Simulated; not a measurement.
**Molecular dynamics of H13O6F**

Input file:

```yaml
accuracy: low
crystal:
  lattice:
    - [5.981424, 0.0, 0.0]
    - [0.0, 5.981424, 0.0]
    - [0.0, 0.0, 5.981424]
  atoms:
    - { symbol: O, position: [0.48035052, 0.38183584, 0.97907939] }
    - { symbol: H, position: [0.6271015, 0.40535044, 1.08171894] }
    - { symbol: H, position: [0.52516854, 0.27488767, 0.86031989] }
    - { symbol: O, position: [0.183488, 0.15478457, 0.24205781] }
    - { symbol: H, position: [0.28993266, 0.24142877, 0.1391948] }
    - { symbol: H, position: [0.28936474, 0.07911286, 0.3545815] }
    - { symbol: O, position: [0.33534396, 0.73708715, 0.80303221] }
    - { symbol: H, position: [0.40576974, 0.59059442, 0.86670678] }
    - { symbol: H, position: [0.18248356, 0.7758572, 0.8903486] }
    - { symbol: O, position: [0.83977747, 1.01444074, 0.68691542] }
    - { symbol: H, position: [0.93832733, 1.10814336, 0.59251218] }
    - { symbol: H, position: [0.69998384, 0.99023998, 0.59658132] }
    - { symbol: O, position: [0.81410933, 0.44987719, 0.21674725] }
    - { symbol: H, position: [0.88232445, 0.59456209, 0.16520432] }
    - { symbol: H, position: [0.93742079, 0.33932254, 0.23137731] }
    - { symbol: O, position: [0.98834455, 0.81586097, 0.04302957] }
    - { symbol: H, position: [1.06036123, 0.94602681, 0.13224763] }
    - { symbol: H, position: [0.89646586, 0.89502714, -0.07454606] }
    - { symbol: F, position: [0.45740936, 0.95645351, 0.50296507] }
    - { symbol: H, position: [0.38441147, 0.83273486, 0.65266457] }
basis:
  ecutwfc: 420.0
kpoints:
  mp_grid: { grid: [1, 1, 1] }
hamiltonian:
  xc: lda
scf:
  occupations: { method: fermi_dirac, width: 0.05 }
  lower_state_search: "off"
md:
  timestep: 0.5
  n_steps: 300
  ensemble: nvt_langevin
  temperature: 300.0
  initial_velocities: maxwell_boltzmann
  seed: 786163
  friction: 0.02
  masses: [{ species: H, mass: 2.014 }]
```

Command:

```bash
$ dft run input.yaml --threads 1 --pin off --max-ram 3072MiB --backend cpu --events-out ev --progress --plain --runs-dir out
```

It starts from a partly relaxed structure (largest force component 1.07 eV/Å).

Output, in part (step lines):

```
md step     0: t =     0.00 fs  T =   285.0 K  F+E_penalty+E_count = -4331.98542683 eV  E_kin = 0.736782 eV  (9 SCF iters)
md step     1: t =     0.50 fs  T =   283.2 K  F+E_penalty+E_count = -4331.98142329 eV  E_kin = 0.732034 eV  (7 SCF iters)
md step     2: t =     1.00 fs  T =   288.5 K  F+E_penalty+E_count = -4331.96425456 eV  E_kin = 0.745791 eV  (7 SCF iters)
md step     3: t =     1.50 fs  T =   267.0 K  F+E_penalty+E_count = -4331.93777822 eV  E_kin = 0.690215 eV  (7 SCF iters)
md step     4: t =     2.00 fs  T =   271.9 K  F+E_penalty+E_count = -4331.90543142 eV  E_kin = 0.702902 eV  (7 SCF iters)
md step     5: t =     2.50 fs  T =   253.9 K  F+E_penalty+E_count = -4331.87112773 eV  E_kin = 0.656308 eV  (6 SCF iters)
md step     6: t =     3.00 fs  T =   245.5 K  F+E_penalty+E_count = -4331.83993747 eV  E_kin = 0.634779 eV  (5 SCF iters)
md step     7: t =     3.50 fs  T =   225.7 K  F+E_penalty+E_count = -4331.81439124 eV  E_kin = 0.583572 eV  (5 SCF iters)
[... lines left out ...]
md step   299: t =   149.50 fs  T =   336.3 K  F+E_penalty+E_count = -4331.89407390 eV  E_kin = 0.869333 eV  (5 SCF iters)
md step   300: t =   150.00 fs  T =   362.4 K  F+E_penalty+E_count = -4331.88859362 eV  E_kin = 0.936778 eV  (8 SCF iters)
```

The steps, from the saved trajectory:

```
time (fs)  T (K)  potential energy less start (eV)
      0.0    285                             0.000
      5.0    209                             0.205
     10.0    181                             0.334
     15.0    221                             0.256
     20.0    243                             0.236
     25.0    201                             0.351
     30.0    238                             0.210
     35.0    234                             0.248
     40.0    204                             0.398
     45.0    194                             0.468
     50.0    230                             0.420
     55.0    260                             0.411
     60.0    282                             0.331
     65.0    237                             0.481
     70.0    210                             0.578
     75.0    275                             0.356
     80.0    318                             0.247
     85.0    292                             0.293
     90.0    345                             0.234
     95.0    312                             0.284
    100.0    288                             0.319
    105.0    398                             0.151
    110.0    294                             0.367
    115.0    291                             0.412
    120.0    386                             0.193
    125.0    311                             0.210
    130.0    330                             0.207
    135.0    298                             0.191
    140.0    394                            -0.020
    145.0    322                             0.159
    150.0    362                             0.097
```

All steps were run. A run of 0.15 ps of so small a system gives no equilibrium averages. Limits of this set-up: coarse k mesh, low accuracy level.

Mean squared displacements from the first frame to the last, about the centre of mass: O 0.22 Å², H 0.20 Å², F 0.19 Å².

Last frame:

```xyz
20
Lattice="5.9814 0.0000 0.0000 0.0000 5.9814 0.0000 0.0000 0.0000 5.9814" Properties=species:S:1:pos:R:3
O 3.125 2.248 5.762
H 3.942 2.555 6.368
H 3.535 1.646 5.048
O 1.276 1.148 1.533
H 2.082 1.494 1.024
H 1.614 0.598 2.298
O 1.964 4.202 5.021
H 2.346 3.202 5.312
H 1.111 4.507 5.457
O 4.468 6.816 4.250
H 4.954 7.183 3.500
H 3.647 6.357 3.735
O 5.205 3.019 1.167
H 5.492 3.942 0.902
H 5.906 2.354 1.284
O 5.971 5.348 0.039
H 6.320 6.130 0.559
H 5.346 5.867 -0.603
F 2.377 5.785 3.297
H 2.158 4.755 4.221
```

Run time: 2.4 min on 1 thread of Arm Neoverse V1, on a shared host, peak memory 0.29 GiB.
